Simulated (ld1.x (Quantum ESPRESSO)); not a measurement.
**Building the TM potential for U (Z = 92) (PBEsol, scalar-relativistic).**

- Element: U (Z = 92)
- Generator: ld1.x (Quantum ESPRESSO) 7.5
- Type: norm-conserving Troullier–Martins (Kleinman–Bylander form)
- Functional: PBEsol
- Relativity: scalar-relativistic
- Frozen core: [Xe] 4f14 5d10
- Valence charge: 14
- Reference configuration: 5f3 6s2 6p6 6d1 7s1 7p0 (charge +1)
- Partial waves: 6s (bound): rc 1.40 bohr; 6p (bound): rc 2.60 bohr; 6d (bound): rc 3.35 bohr; 5f (bound): rc 1.00 bohr
- Local potential: all-electron potential smoothed inside 1.10 bohr (lloc = -1)
- Core correction: Bessel-smoothed model core, default radius (core density twice the valence density)

Occupied shells without a wave of their own: 7s. They enter only through the test configuration that unscreens the potential, and ld1.x also counts them in the model core charge.

All-electron outer shells of the reference configuration (PBEsol, scalar-relativistic, ld1.x):

| shell | level (eV) | outermost node (bohr) | outermost maximum (bohr) |
| --- | --- | --- | --- |
| 5p | -213.20 | 0.41 | 0.71 |
| 5d | -105.00 | 0.43 | 0.80 |
| 6s | -54.01 | 0.78 | 1.35 |
| 6p | -29.35 | 0.89 | 1.61 |
| 5f | -9.42 | 0.44 | 1.07 |
| 7s | -9.32 | 1.74 | 3.33 |
| 6d | -7.91 | 1.07 | 2.35 |
| 7p | -5.30 | 2.18 | 4.39 |

(1) Is a potential produced?

Results:

(1) No. ld1.x (Quantum ESPRESSO) 7.5 stopped with "run_pseudo: Errors in PS-KS equation": the pseudo-atom solver did not find the valence states with the expected number of nodes, which is the usual sign of a ghost state. Before that it printed "Warning: n=2, l=0 expected 1 nodes, found 2".

Run time: the calculation behind this lasted 0.9 s of wall time on one thread (processor not recorded).
